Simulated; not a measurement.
The numbers below are computed, except where a source is named.
B IV, 2 electrons, occupied as 2s2 (not the ground configuration).

Code: a radial shooting solver on a logarithmic mesh with Libxc functionals. Model: scalar-relativistic Kohn-Sham, PBEsol, spin-polarised, spherical densities, point nucleus.

Energy parts (hartree):
total: -5.59124
kinetic: 5.55487
electron-nucleus: -11.79443
Hartree: 1.43785
exchange-correlation: -0.78953

Orbitals (lengths in bohr, moments of r in powers of bohr; r(max) is where P^2 peaks):
orbital,occ.,eigenvalue (hartree),r(max),<r^2>
2s,2,-2.19018,1.077,1.846

The highest occupied level is 2s at -59.598 eV. Summed over all electrons, <r^2> = 3.692 bohr^2, which gives a Langevin (diamagnetic) susceptibility term of -2.92 x 10^-6 cm^3/mol. The density falls to 0.001 e/bohr^3 at r = 2.61 bohr.

Time and hardware: the run behind this took 0.05 s of wall time on one thread (processor not recorded).
